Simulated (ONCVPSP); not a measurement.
## Plane-wave convergence, ONCV potential for Np

ONCVPSP 4.0.1 input, shortened (lines: element, Z, core and valence counts, functional; n l f; lmax; l rc ep ncon nbas qcut; lloc lpopt rc5 dvloc0; l nproj debl; icmod fcfact rcfact), PBEsol, scalar-relativistic:

```
  Np 93.00   13    5  -116133      upf
    1    0    2.00
    2    0    2.00
    2    1    6.00
    3    0    2.00
    3    1    6.00
    3    2   10.00
    4    0    2.00
    4    1    6.00
    4    2   10.00
    4    3   14.00
    5    0    2.00
    5    1    6.00
    5    2   10.00
    5    3    4.00
    6    0    2.00
    6    1    6.00
    6    2    1.00
    7    0    2.00
    3
    0    2.35    0.00    4    7    4.90
    1    2.05    0.00    4    9    4.40
    2    3.00    0.00    4    7    3.70
    3    1.75    0.00    4    8   11.00
    3    5    1.75    0.00
    0    2    1.70
    1    3    3.90
    2    2    3.70
    3    0    2.40
    3    5.25    1.05
```

Problem. For each optimised wave give the share of its norm inside rc, the residual kinetic energy above qcut (Ha) and the cutoffs (Ha) for errors of 10, 1, 0.1 and 0.01 mHa per electron.

Solution.

| wave | norm inside rc | residual KE | 10 mHa | 1 mHa | 0.1 mHa | 0.01 mHa |
| --- | --- | --- | --- | --- | --- | --- |
| 6s | 0.963 | 1.6e-05 | 6.6 | 8.9 | 10.8 | 14.3 |
| 7s | 0.082 | 2.8e-05 | 5.2 | 8.6 | 10.9 | 16.6 |
| 6p | 0.716 | 1.2e-03 | 4.2 | 10.1 | 57.5 | 68.9 |
| p projector 2 | 0.149 | 1.8e-02 | 10.7 | 36.3 | 78.7 | 87.9 |
| p projector 3 | 0.095 | 1.1e-01 | 16.4 | 37.8 | 78.7 | 89.5 |
| 6d | 0.516 | 1.6e-05 | 3.5 | 4.9 | 6.0 | 7.7 |
| d projector 2 | 0.146 | 5.9e-04 | 6.2 | 7.2 | 8.8 | 25.2 |
| 5f | 0.762 | 6.5e-08 | 35.2 | 42.2 | 47.8 | 52.3 |

The occupied waves need 42 Ha and 57 Ha for 1 and 0.1 mHa. Note: ghosts flagged at negative energy: s at -143.0 eV; GHOST(+) flagged for d at 108.4 eV, p at 175.4 eV. A true bound ghost makes a file unfit for plane-wave use. 1 of 4 tests not solved or not reliable.

Time and hardware: the ONCVPSP run behind this took 6.1 s (wall time) on one thread (processor not recorded).
